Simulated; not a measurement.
Reactions of `C[Si](C)(F)S`.

Calculated with an electronic-structure code (gas phase, PBE0-D4/def2-TZVP geometries, no zero-point term in ΔE). CCSD(T)/CBS is the MP2 limit (def2-TZVPP, def2-QZVPP) plus CCSD(T) − MP2 in def2-TZVPP, frozen cores. This one scheme is used for every species. Functionals use def2-TZVPP. B3LYP here is the variant with VWN-RPA as its local correlation; programs differ in this. def2 core potentials past Kr. For Mg, Nb outer-core shells are correlated without core-valence functions, which leaves a few kJ/mol of doubt a bond. One conformer a species, not always the lowest.

```csv
reaction,CCSD(T)/CBS(def2) (kJ/mol)
`C[Si](C)(F)S` + `N=CS` → `CSC=N` + `C[SiH](F)S`,41
`C[Si](C)(F)S` + HCl → `C[Si](C)(S)Cl` + H–F,?
`C[Si](C)(F)S` + `[SH][Mg][Cl]` → `C[S][Mg][Cl]` + `C[SiH](F)S`,80
`C[Si](C)(F)S` + `[NH]=[Nb]([F])([F])[F]` → `C[N]=[Nb]([F])([F])[F]` + `C[SiH](F)S`,54
`C[Si](C)(F)S` + `[OH][Al]([F])[SH]` → `C[O][Al]([F])[SH]` + `C[SiH](F)S`,108
`C[Si](C)(F)S` + `[AlH3]` → `C[Si](C)(F)[AlH2]` + H₂S,?
```

**Question.** Fill in the missing values. (Best estimate.)

**Answer.** Computed: `C[Si](C)(F)S` + HCl → `C[Si](C)(S)Cl` + H–F: +32.9 kJ/mol; `C[Si](C)(F)S` + `[AlH3]` → `C[Si](C)(F)[AlH2]` + H₂S: +82.2 kJ/mol.

Largest T1 diagnostic: 0.021, for `[NH]=[Nb]([F])([F])[F]`.

Wall-clock times of runs on species here (2 to 13 atoms): PBE0-D4/def2-TZVPP single point (16 runs), 0.15 to 7.5 s each; PBE0-D4/def2-TZVP vibrational analysis (13 runs), 1.2 s to 5.6 min each. They ran on 2 to 4 threads of various AMD EPYC, Arm Neoverse and Intel Xeon processors (where recorded). Some hosts were shared with other jobs. The program was a development build.
